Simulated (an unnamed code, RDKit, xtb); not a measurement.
System: C3H7N, net charge 0, singlet state. SMILES: NC1CC1

Atoms: C1, C2, C3, N4, H5, H6, H7, H8, H9, H10, H11. Bonds: C1-C2, C1-C3, C1-H5, C1-H6, C2-C3, C2-H7, C2-H8, C3-N4, C3-H9, N4-H10, N4-H11.

Optimised bond lengths (Å) and angles (degrees) at several levels: GFN-FF with xtb; MMFF94 with RDKit; UFF with RDKit; GFN1-xTB with xtb; GFN2-xTB with xtb; B3LYP-D3(BJ)/def2-TZVP with the unnamed code.

```csv
coordinate,GFN-FF,MMFF94,UFF,GFN1-xTB,GFN2-xTB,B3LYP-D3(BJ)/def2-TZVP
C1-C2,1.512,1.502,1.521,1.500,1.499,1.507
C1-C3,1.512,1.500,1.517,1.495,1.499,1.501
C1-H5,1.091,1.084,1.111,1.083,1.078,1.081
C3-N4,1.457,1.457,1.456,1.443,1.436,1.440
C3-H9,1.098,1.088,1.111,1.093,1.093,1.089
N4-H10,1.013,1.019,1.045,1.014,1.015,1.013
C2-C1-C3,60.0,60.0,59.9,59.9,60.0,59.9
C2-C1-H5,118.7,117.7,114.1,117.4,117.4,117.2
```
